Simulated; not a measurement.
Input (PBE/def2-TZVPD):

Input:
```yaml
crystal:
  periodic: [false, false, false]
  atoms:
    - {symbol: Cu, position_ang: [-0.00000000, -0.00000000, -1.58419516]}
    - {symbol: I, position_ang: [0.00000000, 0.00000000, 0.86682377]}
basis:
  gaussian:
    orbitals: def2-TZVPD
hamiltonian:
  xc: {name: PBE}
total_charge: 1
magnetization: {spin_polarized: true, initial_magnetization: 1}
output: {forces: true}
```

End of the output:

```
mean field evaluation 1: about -52700.0483 eV, gradient 1.3e2 eV
mean field evaluation 2: about -51656.9381 eV, gradient 4.2e2 eV
mean field evaluation 4: about -52710.3137 eV, gradient 5.0e1 eV
mean field evaluation 8: about -52727.1451 eV, gradient 7.0e0 eV
mean field evaluation 16: about -52727.3030 eV, gradient 5.2e-2 eV
mean field evaluation 32: about -52700.0483 eV, gradient 1.3e2 eV
mean field evaluation 64: about -52726.3015 eV, gradient 5.2e-5 eV
mean field evaluation 96: about -52726.0825 eV, gradient 8.2e0 eV
mean field -52727.28014902 eV, -1937.6918056425 hartree, gradient 2.0e-5 eV, S^2 0.752657; 11 other end points of the search recorded, 0 dependent functions left out
the calculation of the forces begins
reference -52727.28018726 eV, -1937.6918070478 hartree; 27, 26 occupied and 80, 81 virtual orbitals, 883 factors
Total energy: -52727.28018726 eV, -1937.6918070478 hartree
Atom 0 at    -0.000000    -0.000000    -1.584195 Å, force     0.000000    -0.000000     0.368191 eV/Å
Atom 1 at     0.000000     0.000000     0.866824 Å, force    -0.000000     0.000000    -0.368191 eV/Å
Dipole moment:    -0.000000     0.000000    -0.788265 e Å
```

The spin state was set by rule; other spins were not relaxed.
